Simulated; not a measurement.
Q: The mean radii <r> (bohr) of the occupied orbitals of an atom or ion are listed with their occupations. Calculated with a radial shooting solver on a logarithmic mesh with Libxc functionals: Dirac Kohn-Sham, exchange-only LDA, spin-unpolarised, spherical densities, point nucleus.

orbital  occ.       <r>
1s1/2       2  0.009012
2s1/2       2   0.03705
2p1/2       2   0.02854
2p3/2       4   0.04282
3s1/2       2   0.09923
3p1/2       2   0.09173
3p3/2       4    0.1172
3d3/2       4   0.09968
3d5/2       6    0.1064
4s1/2       2    0.2134
4p1/2       2    0.2093
4p3/2       4    0.2555
4d3/2       4    0.2464
4d5/2       6    0.2582
4f5/2       6    0.2370
4f7/2       8    0.2425
5s1/2       2    0.4195
5p1/2       2    0.4261
5p3/2       4    0.5150
5d3/2       4    0.5400
5d5/2       6    0.5652
6s1/2       2    0.8386
6p1/2       2    0.8887
5f5/2       6    0.6354
5f7/2       8    0.6504
6p3/2       4     1.109
6d3/2       4     1.367
6d5/2       6     1.464
7s1/2       2     1.971
7p1/2       2     2.384
7p3/2       2     3.553

Name the element and its charge. Open shells, if any, fill j = l - 1/2 first.

A: Z = 116, livermorium, charge 0: Lv in [Rn] 5f14 6d10 7s2 7p4. The 1s radius gives Z: for a bare nucleus <r> = (2 gamma + 1)/(2Z) with gamma = sqrt(1 - (Z/c)^2), 0.0089 bohr for Z = 116, and screening makes it slightly larger (0.009012 here). The occupations add up to 116, and the charge is Z minus that.

Cost: the calculation behind this took 0.23 s of wall time on one thread (processor not recorded).
